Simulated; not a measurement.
Gas-phase reaction 4 R1 + R2 → 2 P1 + P2 + 2 P3, each structure at its B3LYP-D3(BJ)/def2-TZVP stationary point, reached from a drawn start (curvature not checked).
R1, H2 (SMILES [H][H]) (charge 0, multiplicity 1):
```xyz
2

H      0.000     0.000     0.372
H      0.000     0.000    -0.372
```
P1: HCl (SMILES Cl), charge 0, multiplicity 1.
P2, NH3 (SMILES N) (charge 0, multiplicity 1, Z-matrix in Å and degrees):
```
N
H 1 1.0136
H 1 1.0136 2 107.33
H 1 1.0136 2 107.33 3 -115.10
```
P3: SiH4 (SMILES [SiH4]), charge 0, multiplicity 1.
R2, Cl2H5NSi2 (SMILES [SiH3]N[SiH](Cl)Cl) (charge 0, multiplicity 1):
```csv
atom,x (Å),y (Å),z (Å)
Si,1.4430,0.0826,0.3040
N,0.0199,-0.3256,-0.5322
Si,-1.6229,-0.0372,-0.0356
Cl,2.9442,-1.1939,-0.2804
Cl,2.0874,2.0016,-0.0910
H,1.2302,-0.0102,1.7508
H,0.1538,-0.6538,-1.4804
H,-2.4245,-1.2756,-0.1609
H,-2.2682,1.0177,-0.8511
H,-1.5629,0.3944,1.3769
```

P less R. No zero-point or thermal terms. One arrangement of each flexible species, with no search for the lowest.

Cores are frozen in the correlated methods.

Run with an electronic-structure code (Gaussian basis) for Hartree–Fock, density functionals and correlated methods. Each number belongs to the level named beside it.

**Question.** One of these levels gives 2.648 eV for the reaction energy. Name it.
(A) PBE0/def2-TZVPP
(B) HF/cc-pV(D+d)Z
(C) MP2/cc-pV(T+d)Z
(D) HF/cc-pV(T+d)Z

**Answer.** C, MP2/cc-pV(T+d)Z. The others give 1.311 (HF/cc-pV(D+d)Z), 1.851 (HF/cc-pV(T+d)Z), 2.094 (PBE0/def2-TZVPP)

The program is a quantum-chemistry and plane-wave code.
